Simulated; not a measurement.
Reaction (formal exchange of groups at the Si–Si bond): `C=N[SiH2][SiH2]O` + BH₃ → `B[SiH2]N=C` + `O[SiH3]`

Program: an electronic-structure code. Geometries: PBE0-D4/def2-TZVP. ΔE: electronic, gas phase. CCSD(T)/CBS is the MP2 limit (def2-TZVPP, def2-QZVPP) plus CCSD(T) − MP2 in def2-TZVPP, frozen cores. This one scheme is used for every species. DFT in def2-TZVPP. One conformer a species, not always the lowest.

```json
{"level": "B97M-V", "ΔE (kcal/mol)": "2.3"}
{"level": "PBE0-D4", "ΔE (kcal/mol)": "3.9"}
{"level": "CAM-B3LYP", "ΔE (kcal/mol)": "1.9"}
{"level": "MP2/CBS(def2)", "ΔE (kcal/mol)": "3.4"}
```

What does CCSD(T)/CBS give? (An estimate is asked.)

The program gave: +2.9 kcal/mol. The listed levels differ from it by -0.6, 1.0, -1.0, 0.5 kcal/mol.

What do rigid-rotor, harmonic-oscillator terms from PBE0-D4/def2-TZVP frequencies (298.15 K, 1 bar) make of the CCSD(T)/CBS value? (Estimate.)

The program gave: ΔZPE = -0.1 kcal/mol, ΔH = +2.4 kcal/mol, ΔS = 24 J/(mol·K), ΔG = +0.7 kcal/mol. Modes under 50 cm⁻¹ make the entropy rough.

Largest T1 diagnostic among the species: 0.013.

The D4 term adds +1.8 kcal/mol with B3LYP and +1.0 kcal/mol with PBE0; it sums over pairs of atoms, weighted by their polarisabilities, and B3LYP, whose exchange is more repulsive, gets the larger term. Leaving LDA and LC-ωPBE aside and taking each functional with its dispersion term where it has one, the values, not all of them listed here, spread over 2.2 kcal/mol, from B97M-V to revPBE-D4.

B3LYP here is the variant with VWN-RPA as its local correlation; programs differ in this.

CCSD(T)/CBS has its own doubt, a few kJ/mol and more with outer-core shells, so smaller differences from it don't rank the levels.

Wall times of runs on species here (4 to 12 atoms): revPBE-D4/def2-TZVPP single point (4 runs), 0.5 to 2.4 s each; LC-wPBE/def2-TZVPP single point (2 runs), 2.5 to 3.3 s each; PBE0-D4/def2-TZVP relaxation (4 runs), 2 to 84 s each; PBE0-D4/def2-TZVP vibrational analysis (4 runs), 3.5 s to 3 min each. They ran on 2 to 4 threads of AMD EPYC 7B13 or Arm Neoverse V1 (where recorded). Some hosts were shared, and the program was a development build.
